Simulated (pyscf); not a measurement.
Elementary routes open to H₃C–CH₂–O⁻ in the gas phase (singlet surface):
A. H₂C⁻–CH₂–OH (C–H broken; H–O formed)
B. H₃C–CH⁻–OH (C–H broken; H–O formed)

PySCF, gas phase, ωB97X-D3(BJ)/def2-SVPD geometries. MP2 and CC: frozen core, UHF for open shells. ΔMP2 is the change of the MP2 total energy from the triple- to the quadruple-zeta basis.

Rank the routes by free-energy barrier at 1200 K, lowest first, for CCSD(T)/def2-TZVPPD + ΔMP2(QZVPPD) energies (ideal gas, 1 atm, RRHO with modes under 100 cm⁻¹ raised to 100, one conformer, R ln 2 for chiral ones without a mode under 150 cm⁻¹).

A (144.6 kJ/mol), B (221.4 kJ/mol)

Route A is the fastest of these, ahead of the next by 76.8 kJ/mol. The most stable products are those of A (ΔG = +77.7 kJ/mol), so kinetics and thermodynamics agree. At 298 K A is still the fastest. A: On the reactant side the descent ends with the methyl group eclipsed, which is the top of its rotation and no separate conformer, 15.0 kJ/mol over the staggered minimum and 146.4 kJ/mol under the saddle at ωB97X-D3(BJ)/def2-TZVPD. Only these routes are compared; each barrier is that of the saddle found, and lower ones may exist. The CCSD(T) − MP2 part came from the unnamed code, without density fitting, on the same reference, except at the saddle of B, where CCSD(T) was density-fitted in PySCF.
